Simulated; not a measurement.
A set of 12 reactions (substitution), with CCSD(T)/CBS values in kJ/mol:

| reaction | ΔE |
| --- | --- |
| `[CH3][SbH][C](C)=O` + `CC(=O)O` → `CC(=O)OC(C)=O` + `[CH3][SbH2]` | 15.4 |
| `CC[SiH](F)I` + `B[SiH2]O` → `B[SiH2]OCC` + `F[SiH2]I` | 90.2 |
| `CC[O][AlH2]` + `B[SiH2]O` → `B[SiH2]OCC` + `[OH][AlH2]` | -6.9 |
| `CN([SiH3])[SiH2]Cl` + `[OH][Ge]([OH])([F])[Cl]` → `C[O][Ge]([OH])([F])[Cl]` + `[SiH3]N[SiH2]Cl` | 15.3 |
| `OC#[C][GeH3]` + NH₃ → `NC#[C][GeH3]` + H₂O | -40.9 |
| `C#COC(=O)OC` + `[SiH3]S` → `C#CS[SiH3]` + `COC(=O)O` | -88.9 |
| `O=COCC1CO1` + HCl → `ClC1CO1` + `COC=O` | 34.0 |
| `C#CSCO` + `BCO` → `BCOCO` + `C#CS` | 5.4 |
| `OC(F)[O][GeH3]` + H₂Te → `OC(F)[TeH]` + `[OH][GeH3]` | 29.8 |
| `CC(C)[O][Sn][O]C(C)C` + `[OH][GaH][F]` → `CC(C)[O][GaH][F]` + `CC(C)[O][Sn][OH]` | 8.2 |
| `CC(Cl)CF` + `[OH][Sc]([F])[F]` → `C[O][Sc]([F])[F]` + `FCCCl` | 65.1 |
| `CCC(F)(F)F` + `CCCO` → `CCCOC` + `CC(F)(F)F` | 40.0 |

Gas-phase electronic energies from the program, PBE0-D4/def2-TZVP geometries. CBS: MP2 limit from def2 TZ/QZ plus the TZ coupled-cluster correction, frozen cores. This one scheme is used for every species. DFT in def2-TZVPP. B3LYP here is the variant with VWN-RPA as its local correlation; programs differ in this. def2 core potentials past Kr. For Ga, Ge, I, Sb, Sc, Sn, Te outer-core shells are correlated without core-valence functions, which leaves a few kJ/mol of doubt a bond. Scalar relativity is left out up to krypton. One conformer a species, not always the lowest. Close contacts that the SMILES don't draw, and that count in the energies: O···B 1.68 Å in `BCO`.

(1) Give the mean, mean absolute and largest difference (level minus CCSD(T)/CBS, kJ/mol) for: PBE-D4, B3LYP-D4, ωB97X-V, ωB97M-V, PBE0, B3LYP, MP2/def2-TZVPP, SCS-MP2/def2-TZVPP, CCSD/def2-TZVPP, CCSD(T)/def2-TZVPP, HF/def2-QZVPP, MP2/def2-QZVPP, SCS-MP2/def2-QZVPP, MP2/CBS(def2). (Best estimate.)

The largest T1 diagnostic in the set is 0.017, for `[OH][Sc]([F])[F]` (customary mark 0.02).

CCSD(T)/CBS is a level of theory with its own doubt, and the functionals carry their triple-zeta basis error, so these figures describe this set and don't rank the functionals.

Results:

(1) The program gave:
| level | mean | mean absolute | largest |
| --- | --- | --- | --- |
| PBE-D4 | -1.0 | 5.1 | 11.9 |
| B3LYP-D4 | -3.3 | 5.5 | -10.1 |
| ωB97X-V | -2.0 | 6.6 | -16.4 |
| ωB97M-V | -0.5 | 4.1 | -12.0 |
| PBE0 | -1.8 | 4.6 | -9.8 |
| B3LYP | -5.1 | 8.4 | -15.4 |
| MP2/def2-TZVPP | 1.5 | 3.0 | 8.0 |
| SCS-MP2/def2-TZVPP | -1.0 | 2.7 | -7.7 |
| CCSD/def2-TZVPP | -0.8 | 5.0 | 13.4 |
| CCSD(T)/def2-TZVPP | 0.1 | 3.1 | 9.7 |
| HF/def2-QZVPP | -8.1 | 16.2 | -45.2 |
| MP2/def2-QZVPP | 1.4 | 4.0 | 9.2 |
| SCS-MP2/def2-QZVPP | -1.0 | 1.5 | -3.1 |
| MP2/CBS(def2) | 1.4 | 5.3 | 10.2 |

Wall times of runs on species here (2 to 23 atoms): PBE-D4/def2-TZVPP single point (46 runs), 0.25 to 13 s each on 2 to 4 threads, plus one NVIDIA H100 GPU for 5 of the runs; wB97X-V/def2-TZVPP single point (46 runs), 0.5 to 17 s each on 2 to 4 threads, plus one NVIDIA H100 GPU for 5 of the runs; MP2/def2-QZVPP single point (38 runs), 2.8 to 56 s each on 2 to 4 threads, plus one NVIDIA H100 GPU for 9 of the runs; PBE0-D4/def2-TZVP vibrational analysis (35 runs), 0.8 s to 3.9 min each on 2 to 4 threads, plus one NVIDIA H100 GPU for 2 of the runs. They ran on various AMD EPYC, Arm Neoverse and Intel Xeon processors (where recorded). Some hosts and some GPUs were shared, so the times are rough. The program was a development build.
